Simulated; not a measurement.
Results of a calculation; reference values are marked as such.
Q: Coherent X-ray form factor from a spherical all-electron density. Code: a radial shooting solver on a logarithmic mesh with Libxc functionals. Model: scalar-relativistic Kohn-Sham, PBE, spin-polarised, spherical densities, finite nucleus; Fermi nuclear charge, rms radius of each element as measured or else 0.836 A^(1/3) + 0.57 fm.

| sin(theta)/lambda (1/angstrom) | f0 (electrons) |
|---|---|
| 0.05 | 80.737 |
| 0.1 | 79.960 |
| 0.15 | 78.700 |
| 0.2 | 77.008 |
| 0.25 | 74.950 |
| 0.3 | 72.599 |
| 0.4 | 67.328 |
| 0.5 | 61.782 |
| 0.6 | 56.413 |
| 0.8 | 47.162 |
| 1 | 40.138 |
| 1.25 | 33.630 |
| 1.5 | 28.565 |
| 2 | 20.925 |

The species is in the configuration that NIST lists as its ground one. Which atom or ion scatters so?

A: The nobelium ion No21+, [Hg] 5f1. Extrapolating in s^2 from the first two rows gives f0(0) = 81.0, near the electron count 81; among species with that count, the fall with angle is slower the higher Z, and the table is that of Z = 102; from so few rows the species is fixed only to a neighbour or two.

Cost: the run behind this needed 0.34 s of wall time on one thread (processor not recorded).
